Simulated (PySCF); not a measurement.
Ranking problems on computed properties.

Species are written as SMILES; each is one conformer at its optimised geometry, gas phase, non-relativistic unless stated. Electronic properties by PySCF.

The conformers computed, where there is a choice (atom-mapped SMILES and torsion angles):
- `[CH3:1][C:2]1([C:3](=[O:4])[Cl:5])[CH2:6][CH2:7]1`: C1–C2–C3–O4 0°
- `[CH:1]#[C:2][SiH2:3][C:4](=[O:5])[CH:6]=[O:7]`: C2–Si3–C4–O5 125°, Si3–C4–C6–O7 -73°
- `[CH:1]#[C:2][CH2:3][C:4](=[CH2:5])[O:6][CH2:7][CH3:8]`: C2–C3–C4–C5 -79°, C3–C4–O6–C7 -176°, C4–O6–C7–C8 178°
- `[CH:1]#[C:2][C:3]#[C:4][SiH:5]([OH:6])[OH:7]`: H–O6–Si5–C4 -92°, H–O7–Si5–C4 -55°
- `[CH3:1][NH:2][Si@@H:3]([CH3:4])[NH:5][CH2:6][C:7]([F:8])([F:9])[F:10]`: C1–N2–Si3–C4 -59°, N2–Si3–N5–C6 -171°, Si3–N5–C6–C7 -74°, N5–C6–C7–F8 67°
- `[CH3:1][C:2](=[O:3])[c:4]1[cH:5][cH:6][cH:7][c:8]([F:9])[cH:10]1`: C1–C2–C4–C5 180°
- `[CH3:1][CH2:2][CH2:3][n:4]1[cH:5][c:6]([CH2:7][CH3:8])[n:9][n:10]1`: C1–C2–C3–N4 -65°, C2–C3–N4–C5 95°, C5–C6–C7–C8 -85°
- `[CH3:1][O:2][CH2:3][C:4]1=[CH:5][CH2:6][CH:7]=[CH:8]1`: C1–O2–C3–C4 -65°, O2–C3–C4–C5 120°
- `[SH:1][SiH2:2][SiH2:3][c:4]1[cH:5][cH:6][cH:7][n:8][cH:9]1`: S1–Si2–Si3–C4 -46°, Si2–Si3–C4–C5 82°, H–S1–Si2–Si3 53°
- `[O:1]=[CH:2][C:3]1=[CH:4][SiH2:5][C:6]1=[O:7]`: O1–C2–C3–C4 0°
- `[CH3:1][C:2]([CH3:3])=[CH:4][CH2:5][Cl:6]`: C2–C4–C5–Cl6 -80°

Question: Rank by static isotropic polarisability, lowest first (B3LYP/def2-SVPD at GFN2-xTB geometries).
A. `C(C#C)C(=C)OCC`
B. `C#C[SiH2]C(=O)C=O`
C. `CC1(C(=O)Cl)CC1`
D. `C#CC#C[SiH](O)O`

Answer: C (74.8 au), B (78.0 au), D (85.4 au), A (87.9 au).

Question: Rank by HOMO energy, highest first (PBE0/pcSseg-1 at GFN2-xTB geometries).
A. `S[SiH2][SiH2]c1cccnc1`
B. `COCC1=CCC=C1`
C. `CN[Si@@H](C)NCC(F)(F)F`
D. `CC(=O)c1cccc(F)c1`
E. `CCCn1cc(CC)nn1`

Answer: B (-6.44 eV), C (-6.73 eV), E (-7.07 eV), A (-7.24 eV), D (-7.56 eV).

Question: Rank by lowest singlet excitation, highest first (TDDFT B3LYP/def2-SVPD at GFN2-xTB geometries).
A. `C(=O)C([SiH2]C#C)=O`
B. `O=CC1=C[SiH2]C1=O`
C. `CC1(C(=O)Cl)CC1`
D. `C#CCC(=C)OCC`
E. `[SiH](O)(C#CC#C)O`

Answer: D (5.98 eV), C (5.14 eV), E (4.47 eV), A (2.73 eV), B (2.48 eV).

By how much do the two ends of that ranking differ?

By 3.50 eV, between `C#CCC(=C)OCC` and `O=CC1=C[SiH2]C1=O`.

Question: Rank by smallest rotational constant, lowest first (GFN2-xTB).
A. `CCc1nnn(c1)CCC`
B. `CC(C)=CCCl`
C. `COCC1=CCC=C1`
D. `C#CCC(=C)OCC`
E. `C#CC#C[SiH](O)O`
F. `O=CC1=C[SiH2]C1=O`
G. `S[SiH2][SiH2]c1cnccc1`

Answer: G (0.514 GHz), A (0.686 GHz), E (0.784 GHz), D (0.951 GHz), F (1.174 GHz), C (1.244 GHz), B (1.345 GHz).

Question: Rank by dipole moment, lowest first (PBE0/pcSseg-1 at GFN2-xTB geometries).
A. `S[SiH2][SiH2]c1cccnc1`
B. `CC(=O)c1cccc(F)c1`
C. `C1C=C(C=C1)COC`
D. `CCCN1C=C(CC)N=N1`
E. `CN[Si@@H](C)NCC(F)(F)F`
F. `CC(C)=CCCl`

Answer: A (1.30 D), B (1.51 D), C (1.81 D), F (2.36 D), E (2.64 D), D (4.42 D).

Give the two extremes of that set in atomic units.

`S[SiH2][SiH2]c1cccnc1`: 0.51 au; `CCCn1cc(CC)nn1`: 1.74 au.

Question: Rank by electronic spatial extent ⟨r²⟩ about the centre of nuclear charge, highest first (B3LYP/def2-SVPD at GFN2-xTB geometries).
A. `C#CCC(=C)OCC`
B. `CC1(C(=O)Cl)CC1`
C. `[SiH](O)(C#CC#C)O`
D. `O=CC1=C[SiH2]C1=O`
E. `C#C[SiH2]C(=O)C=O`

Answer: C (1363 bohr²), A (1291 bohr²), E (970 bohr²), D (940 bohr²), B (886 bohr²).

Wall times: TDDFT B3LYP/def2-SVPD (5 runs, 11 to 18 atoms), 26 to 89 s each; PBE0/pcSseg-1 NMR shielding (6 runs, 15 to 23 atoms), 17 to 82 s each. They ran on one thread of various AMD EPYC, Arm Neoverse and Intel Xeon processors (where recorded). Each time covers all that its run computed. Some hosts were shared, so the times are rough.
